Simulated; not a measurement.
Reactions of F6Si2 (`F[Si](F)(F)[Si](F)(F)F`).

Computed with an electronic-structure code on PBE0-D4/def2-TZVP structures; ΔE is electronic, products minus reactants. CBS: MP2 limit from def2 TZ/QZ plus the TZ coupled-cluster correction, frozen cores. This one scheme is used for every species. Functionals use def2-TZVPP. Open shells (•) are unrestricted, without spin–orbit coupling. Elements past krypton have def2 core potentials. For I, Se outer-core shells are correlated without core-valence functions, which leaves a few kJ/mol of doubt a bond. Scalar relativity is left out up to krypton. One conformer a species, not always the lowest.

| reaction | PBE0-D4 (kJ/mol) | CCSD(T)/CBS(def2) (kJ/mol) |
| --- | --- | --- |
| `F[Si](F)(F)[Si](F)(F)F` + H₂ → `F[SiH](F)[Si](F)(F)F` + H–F | 131 | 136 |
| `F[Si](F)(F)[Si](F)(F)F` + HI → `F[Si](F)(F)I` + `F[SiH](F)F` | -95 | -107 |
| `F[Si](F)(F)[Si](F)(F)F` + SiH₄ → `F[Si](F)(F)[SiH3]` + `F[SiH](F)F` | -24 | -28 |
| `F[Si](F)(F)[Si](F)(F)F` + `C[O][AlH2]` → `CO[Si](F)(F)F` + `F[Si](F)(F)[AlH2]` | 0 | -4 |
| `F[Si](F)(F)[Si](F)(F)F` + H₂Se → `F[Si](F)(F)[SeH]` + `F[SiH](F)F` | -81 | -92 |
| `F[Si](F)(F)[Si](F)(F)F` + H₂S → `F[Si](F)(F)S` + `F[SiH](F)F` | -82 | -91 |
| `F[Si](F)(F)[Si](F)(F)F` → 2 `F[Si](F)F`• | 355 | 372 |
| `F[Si](F)(F)[Si](F)(F)F` + `CC` → `CC[Si](F)(F)F` + `F[SiH](F)F` | -34 | -45 |
| `F[Si](F)(F)[Si](F)(F)F` + CH₃OH → `CO[Si](F)(F)F` + `F[SiH](F)F` | -133 | -153 |
| `F[Si](F)(F)[Si](F)(F)F` + H₂O → `O[Si](F)(F)F` + `F[SiH](F)F` | -132 | -149 |

Largest T1 diagnostic: 0.014, for `F[Si](F)F`•.

Wall-clock times of runs on species here (2 to 11 atoms): PBE0-D4/def2-TZVPP single point (22 runs), 0.05 to 6 s each on 2 to 4 threads; PBE0-D4/def2-TZVP vibrational analysis (22 runs), 0.15 s to 2.1 min each on 2 to 4 threads, plus one NVIDIA H100 GPU for one of the runs. They ran on various AMD EPYC, Arm Neoverse and Intel Xeon processors (where recorded). Some hosts and some GPUs were shared, so the times are rough. The program was a development build.
